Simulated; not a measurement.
Single points on InMe2(NH2) (C2H8InN).

```yaml
crystal:
  periodic: [false, false, false]
  atoms:
    - {symbol: In, position_ang: [-0.032694, -0.050252, 0.004945]}
    - {symbol: C, position_ang: [2.108565, -0.366362, -0.027118]}
    - {symbol: H, position_ang: [2.333096, -1.429469, -0.197318]}
    - {symbol: H, position_ang: [2.547640, -0.063476, 0.936123]}
    - {symbol: H, position_ang: [2.582007, 0.231842, -0.819971]}
    - {symbol: C, position_ang: [-1.231637, 1.751637, -0.036627]}
    - {symbol: H, position_ang: [-2.269607, 1.524445, 0.247640]}
    - {symbol: H, position_ang: [-1.231229, 2.175077, -1.053237]}
    - {symbol: H, position_ang: [-0.829460, 2.512040, 0.649307]}
    - {symbol: N, position_ang: [-1.119027, -1.768045, 0.088786]}
    - {symbol: H, position_ang: [-0.724683, -2.703851, 0.087189]}
    - {symbol: H, position_ang: [-2.132982, -1.813606, 0.120281]}
basis:
  gaussian: {orbitals: def2-SVP, initial_orbitals: start.molden}
hamiltonian: {xc: pbe, dispersion: d4}
scf: {omitted_lower_state_checks: [starts]}
output: {orbitals: {seedname: orbitals}}
```

The file start.molden holds the orbitals of an earlier run on this structure, at another level or in another basis.

```sh
$ dft run in.yaml --threads 4 --pin off --events-out ev --progress --plain --max-ram 3916MiB
```

Shortened log:

```
Functional definition: PBE
1268 factors; their error is unknown
mean field evaluation 1: about -8859.8575 eV, gradient 3.0e1 eV
mean field evaluation 2: about -8860.3081 eV, gradient 6.5e-1 eV
mean field evaluation 4: about -8860.2766 eV, gradient 1.8e-1 eV
mean field -8860.27667830 eV, -325.6091622162 hartree, gradient 6.2e-5 eV, S^2 0.000000; 0 other end points of the search recorded, 0 dependent functions left out
reference -8860.27672638 eV, -325.6091639831 hartree; 24, 24 occupied and 84, 84 virtual orbitals, 1268 factors
Total energy: -8860.46886523 eV, -325.6162249556 hartree
Checks for a lower state left out: starts
```

Run time 0.9 s (4 threads of Arm Neoverse V2 on a shared host).

Geometry: r2SCAN-D4/def2-SVP.

In the def2 sets In takes a core potential; there is no spin–orbit coupling.
